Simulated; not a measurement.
Input (B2PLYP/def2-TZVPD):

Input:
```yaml
crystal:
  periodic: [false, false, false]
  atoms:
    - {symbol: Cu, position_ang: [-0.00000000, -0.00000000, -0.41954120]}
    - {symbol: F, position_ang: [0.00000000, 0.00000000, 1.35185499]}
basis:
  gaussian:
    orbitals: def2-TZVPD
hamiltonian:
  xc: {name: B2PLYP}
magnetization: {spin_polarized: true, initial_magnetization: 2}
correlation: {electrons: outside_noble_gas}
```

Output:

```
WARN dft: RAYON_NUM_THREADS=1 ignored (pool sized by the plan → 1); use --threads N
Functional definition: B2PLYP
integrals: 0.05 GiB planned
737 factors; integrals over basis functions are off by at most 9.7e-4 eV
mean field: 0.39 GiB planned
mean field evaluation 1: about -47339.9835 eV, gradient 2.4e1 eV
mean field evaluation 2: about -47340.0411 eV, gradient 2.4e1 eV
mean field evaluation 4: about -47341.9796 eV, gradient 5.7e0 eV
mean field evaluation 8: about -47342.1572 eV, gradient 3.6e-1 eV
mean field evaluation 16: about -47342.1590 eV, gradient 3.7e-3 eV
mean field evaluation 32: about -47342.1578 eV, gradient 5.8e-2 eV
mean field -47342.15898045 eV, -1739.7922528637 hartree, gradient 3.1e-6 eV, S^2 2.001987; 6 other end points of the search recorded, 0 dependent functions left out
10 core orbitals not correlated
reference -47342.15910289 eV, -1739.7922573633 hartree; 10, 8 occupied and 68, 70 virtual orbitals, 737 factors
second order -19.06468088 eV of doubles, -0.00000000 eV of singles
Total energy: -47347.30656673 eV, -1739.9814231702 hartree
```
